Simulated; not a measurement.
Cost and result up the ladder for (LiCCH)2 ring (C₄H₂Li₂) (8 atoms). Total charge 0; singlet. Geometry: PBE0-D4/def2-SVP.

```xyz
8

Li   -0.816    0.039   -0.897
C     0.351   -1.592   -0.321
C     0.111   -2.578   -1.025
Li    0.820   -0.037    0.892
C    -0.350    1.593    0.318
C    -0.112    2.577    1.026
H    -0.068   -3.462   -1.615
H     0.064    3.459    1.620
```

The program on 4 threads of Arm Neoverse V2 on a shared host. Times are rough, and most runs start from the orbitals of an earlier one. ωB97X-V/def2-TZVP serves as the yardstick here, not as an exact answer. Differences are given only for rows in sets of like size (and for xTB, whose basis is part of the method), since another set adds its own error. Binding counts from free atoms at the same level (Li doublet, C triplet, H doublet; other spins of the atoms weren't run), without zero-point energy or a counterpoise term.

B3LYP takes the VWN-RPA correlation. Correlated methods freeze 4 core orbitals; core or outer-core shells of Li are correlated, in sets that lack core-valence functions.

Correlated methods converge slowly with the basis.

| level | functions | wall time | binding energy per atom (eV) | difference from ωB97X-V/def2-TZVP (eV) |
| --- | --- | --- | --- | --- |
| B3LYP-D4/6-31G | 58 | 0.5 s | 4.16 | – |
| PBE0-D4/def2-SVP | 84 | 0.5 s | 4.33 | – |
| LDA (SPW92)/def2-TZVP | 164 | 0.55 s | 4.87 | 0.62 |
| PBE-D4/def2-SVP | 84 | 0.6 s | 4.45 | – |
| MP2/def2-TZVP | 164 | 0.65 s | 4.28 | 0.02 |
| PBE-D4/def2-TZVP | 164 | 0.85 s | 4.41 | 0.16 |
| BHLYP-D4/def2-TZVP | 164 | 1.1 s | 4.11 | -0.14 |
| CAM-B3LYP-D4/def2-TZVP | 164 | 1.1 s | 4.28 | 0.03 |
| PBE-D4/def2-TZVPD | 200 | 1.4 s | 4.41 | 0.16 |
| PBE0-D4/def2-TZVPD | 200 | 1.6 s | 4.29 | 0.04 |
| r2SCAN-D4/def2-TZVP (with forces) | 164 | 1.9 s | 4.28 | 0.02 |
| r2SCAN-D4/def2-TZVPD | 200 | 2.5 s | 4.28 | 0.03 |
| ωB97X-V/def2-TZVP | 164 | 3.3 s | 4.25 | 0.00 |
| CCSD(T)/def2-TZVPP | 190 | 24 s | 4.18 | -0.07 |
